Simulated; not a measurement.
**Isomers**

Structures of C2H4BF, singlet, relaxed at PBE0-D4/def2-TZVP (vibrations not checked; lower isomers may exist, and structures with a doubtful reference or unclear bonds are left out). Computed with an electronic-structure code (basis: def2-TZVPP); correlated methods freeze the cores. B3LYP uses VWN-RPA correlation.

(1) Rank them by CCSD(T) energy, lowest first, and give each one's height above the lowest. Links in brackets join atoms within 1.22 times the sum of their covalent radii (1.1 for two metals). (Judge from chemistry; the value comes from the calculation.)
A.
C₂H₄BF ([F][B]1[CH2][CH2]1)
```
8
angstrom
C -0.1846 0.5747 0.0133
C -0.5199 -0.8300 0.6662
B 0.6367 -0.6561 -0.2893
F 1.6443 -1.1945 -0.9302
H -0.3571 -0.9140 1.7372
H -0.9077 0.9581 -0.7013
H 0.1818 1.3437 0.6878
H -1.4467 -1.2996 0.3483
```
B.
C₂H₄BF ([BH][CH][CH2][F])
```
8
angstrom
B -0.9966 1.2763 0.0448
C -0.3557 0.1677 -0.4656
C 0.6047 -0.7140 0.2553
F 1.8760 -0.6262 -0.3031
H -0.5670 -0.1065 -1.5000
H -1.5608 2.2135 0.4739
H 0.3047 -1.7640 0.1838
H 0.6948 -0.4468 1.3109
```
C.
a complex of C₂H₃B ([BH2][C][CH]) + HF
```
8
angstrom
B -0.2586 1.4267 -0.1511
C 0.1814 0.0491 0.2684
C 0.5341 -1.0608 0.6011
F -0.7129 -1.7590 -2.0966
H -0.8098 1.5776 -1.1963
H -0.0477 2.3500 0.5724
H 0.8548 -2.0280 0.9183
H -0.3866 -1.3612 -1.3201
```
D.
C₂H₄BF ([BH][C]([CH3])[F])
```
8
angstrom
B -1.3586 0.7666 -0.3803
C -0.1918 0.0233 -0.5824
C 0.7359 -0.3664 0.5101
F 0.2006 -0.4121 -1.8061
H -2.3191 1.3919 -0.1293
H 0.3799 0.0050 1.4748
H 1.7345 0.0478 0.3361
H 0.8186 -1.4562 0.5771
```

(2) Do PBE-D4, r2SCAN-D4, PBE0-D4, B3LYP-D4, wB97M-V, HF, MP2 give the same order? (A judgement: the text doesn't fix the answer.)

The T1 diagnostic stays at or below 0.013.

For scale, one of the runs: CCSD(T)/def2-TZVPP, 180 basis functions, launched by `dft run in.yaml --threads 2 --pin off --events-out ev --progress --plain --max-ram 4352MiB`. The run took 47 s on 2 CPU threads of an Arm Neoverse V1 (shared host), with 1.9 GiB of host memory at its peak.

Results:

(1) Computed: A (0.000 eV), C (2.149 eV), B (2.305 eV), D (2.681 eV). Heights count from the lowest.

(2) The calculation gives: Lowest first: PBE-D4 A < B < C < D; r2SCAN-D4 A < B < C < D; PBE0-D4 A < B < C < D; wB97M-V A < B < C < D. The others agree with CCSD(T).
